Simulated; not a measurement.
Geometry (Å), basis cc-pwCVTZ:
```xyz
3

F      0.00000     0.00000    -1.20332
B      0.00000     0.00000     0.02583
O      0.00000     0.00000     1.33760
```

Output of a run of the program:

```
WARN dft: RAYON_NUM_THREADS=1 ignored (pool sized by the plan → 1); use --threads N
Functional definition: HF
integrals: 0.36 GiB planned
792 factors; integrals over basis functions are off by at most 1.4e-3 eV
mean field: 0.31 GiB planned
mean field evaluation 1: about -5404.1548 eV, gradient 3.8e1 eV
mean field evaluation 2: about -5404.1582 eV, gradient 3.8e1 eV
mean field evaluation 4: about -5408.0694 eV, gradient 2.0e0 eV
mean field evaluation 8: about -5408.0964 eV, gradient 2.5e-3 eV
mean field evaluation 16: about -5408.0919 eV, gradient 2.9e-1 eV
mean field evaluation 32: about -5408.0801 eV, gradient 8.2e-1 eV
mean field evaluation 64: about -5408.0964 eV, gradient 1.7e-2 eV
mean field -5408.09636748 eV, -198.7438757657 hartree, gradient 4.2e-6 eV, S^2 0.756513; 3 other end points of the search recorded, 0 dependent functions left out
determinant -5408.09636748 eV, -198.7438757657 hartree, with singles and doubles -5426.29061797 eV, -199.4125021384 hartree
determinant -5405.41722466 eV, -198.6454190830 hartree, with singles and doubles -5423.75439515 eV, -199.3192976689 hartree
reference -5408.09636748 eV, -198.7438757657 hartree; 11, 10 occupied and 118, 119 virtual orbitals, 792 factors
second order -17.88364285 eV of doubles, -0.00000000 eV of singles
coupled cluster: 1.03 GiB planned
cycle   1  -18.22565111 eV  change    -4.4e0 eV  update   2.4e-2
cycle   2  -18.29489745 eV  change   -6.9e-2 eV  update   5.5e-3
cycle   3  -18.29605621 eV  change   -1.2e-3 eV  update   3.0e-3
cycle   4  -18.29765454 eV  change   -1.6e-3 eV  update   1.1e-3
cycle   5  -18.29826665 eV  change   -6.1e-4 eV  update   6.3e-4
cycle   6  -18.29878907 eV  change   -5.2e-4 eV  update   2.6e-4
cycle   7  -18.29884484 eV  change   -5.6e-5 eV  update   1.4e-4
cycle   8  -18.29881834 eV  change    2.7e-5 eV  update   3.8e-5
cycle   9  -18.29880531 eV  change    1.3e-5 eV  update   1.9e-5
perturbative correction -0.51843971 eV, -0.0190523079 hartree
Total energy: -5426.91361251 eV, -199.4353967655 hartree
```

Problem. Write an input that produces this run.

Solution. This is not unique; one that fits is 
```yaml
crystal:
  periodic: [false, false, false]
  atoms:
    - {symbol: F, position_ang: [-0.00000000, -0.00000000, -1.20332382]}
    - {symbol: B, position_ang: [0.00000000, 0.00000000, 0.02582666]}
    - {symbol: O, position_ang: [0.00000000, 0.00000000, 1.33759763]}
basis:
  gaussian:
    orbitals: cc-pwCVTZ.json
total_charge: 1
magnetization: {spin_polarized: true, initial_magnetization: 1}
correlation: {method: ccsd_t, frozen_orbitals: {B: 0, F: 0, O: 0}}
``` A basis named .json is the Basis Set Exchange file of that set.

Keys are those of the program.
